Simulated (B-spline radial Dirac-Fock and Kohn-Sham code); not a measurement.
Method: relaxed Dirac-Fock hole states (ΔSCF) with Breit and QED corrections and a finite nucleus. Computed with a radial finite-basis atomic code. Free atoms and ions in their tabulated ground configurations, energies from the vacuum level.

Question: Order these levels by binding energy, lowest first.
A. Co⁵⁺ 1s
B. Db⁵⁺ 3p3/2
C. Tb²⁺ 2p1/2
D. U 3s
E. Fm⁺ 3s
F. Dy⁶⁺ 2s

Answer: D (5563.2 eV), B (6256.4 eV), E (7226.0 eV), A (7820.0 eV), C (8269.7 eV), F (9152.6 eV).
